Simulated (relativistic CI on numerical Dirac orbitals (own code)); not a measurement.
**Hs XVIII: what numerical and physical settings do to a radial Dirac CI calculation**

Reference input:

```
atom Hs  Z=108  charge=17  electrons=91
nucleus A=269  rms_radius_fm=5.9666
hamiltonian dirac-coulomb  breit=on  qed=on  c_scale=1
orbitals kli  potential=per-configuration
slater_scale 1
correlation none
mixing on
grid step=0.0125 r_max=18
scf mixing=0.4 start=green max_iterations=150 tolerance=2e-08 node_fill=0.05
configurations
  [Rn] 5f5
  [Rn] 5f4 7s
end
```

Computed lowest total energy -42619.39005 Ha, first excitation 30285.1 cm⁻¹, 24 SCF steps. Runs with settings changed; * marks those that are bad on purpose (the QED terms keep the true α when c is scaled):

| Changed | Outcome | Lowest level | ΔE (Ha) | First excitation (cm⁻¹) | SCF steps | Message |
| --- | --- | --- | --- | --- | --- | --- |
| nuclear radius 5.37 fm | converged | 5f5 4G°_5/2 | -12 | 30280.7 | 24 |  |
| speed of light × 2 | converged | 5f5 6H°_5/2 | 4230 | 3821.7 | 23 |  |
| Breit term off | converged | 5f5 4G°_5/2 | -69 | 31637.0 | 24 |  |
| start potential thomas-fermi, grid step 0.006, Slater scale 0.6 | converged | 5f5 4G°_5/2 | 0.0771 | 36081.6 | 22 |  |
| iteration limit 6 * | not converged |  |  |  | 6 | SCF of 1s2 2s2 2p6 3s2 3p6 3d10 4s2 4p6 4d10 4f14 5s2 5p6 5d10 5f5 6s2 6p6 did not converge |
| speed of light × 0.05 * | not converged |  |  |  | 1 | SCF of 1s2 2s2 2p6 3s2 3p6 3d10 4s2 4p6 4d10 4f14 5s2 5p6 5d10 5f5 6s2 6p6 stopped: an orbital could not be found |
